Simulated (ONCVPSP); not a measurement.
# Plane-wave convergence, ONCV potential for Ac (Z = 89)

```json
{
 "Element": "Ac",
 "Generator": "ONCVPSP 4.0.1",
 "Type": "optimised norm-conserving Vanderbilt (ONCV)",
 "Functional": "PBE",
 "Relativity": "scalar-relativistic",
 "Frozen core": "[Xe] 4f14 5d10",
 "Valence charge": "11",
 "Reference configuration": "6s2 6p6 6d1 7s1 (charge +1)",
 "Partial waves": "6s+7s: rc 2.50 bohr, ncon 4, nbas 7, qcut 3.9 1/bohr, 2 projectors; 6p: rc 3.05 bohr, ncon 4, nbas 7, qcut 5 1/bohr, 1 projector; 6d: rc 4.00 bohr, ncon 4, nbas 9, qcut 3.2 1/bohr, 2 projectors, debl 1.4 Ha; f scattering state at 0.33 Ha: rc 2.50 bohr, ncon 4, nbas 7, qcut 4.6 1/bohr, local",
 "Local potential": "the f channel",
 "Core correction": "Teter function, fcfact 3.75, rcfact 1.1"
}
```

In the f channel the program set the typed energies aside and used -0.206 Ha.

Problem. For each optimised wave give the share of its norm inside rc, the residual kinetic energy above qcut (Ha) and the cutoffs (Ha) for errors of 10, 1, 0.1 and 0.01 mHa per electron.

Solution.

```tsv
wave	norm inside rc	residual KE	10 mHa	1 mHa	0.1 mHa	0.01 mHa
6s	0.948	2.7e-04	4.6	6.7	13.2	20.7
7s	0.092	3.5e-04	3.8	6.7	12.2	24.3
6p	0.936	5.4e-08	2.9	4.2	7.8	9.4
6d	0.777	6.7e-06	2.6	3.5	4.3	5.6
d projector 2	0.234	2.5e-04	3.5	4.7	6.1	18.1
f projector 1	0.780	2.6e-02	16.1	30.5	36.2	56.6
```

The occupied waves need 6.7 Ha and 13 Ha for 1 and 0.1 mHa. The cutoffs count occupied waves only; projector 1 of the f channel, the hardest unoccupied one, needs 30 Ha at the loose tolerance. Note: ghosts flagged at negative energy: s at -144.0 eV, p at -10.6 eV; GHOST(+) flagged for d at 69.6 eV. A true bound ghost makes a file unfit for plane-wave use.

Run time: the ONCVPSP run behind this took 7.4 s on one thread (processor not recorded).
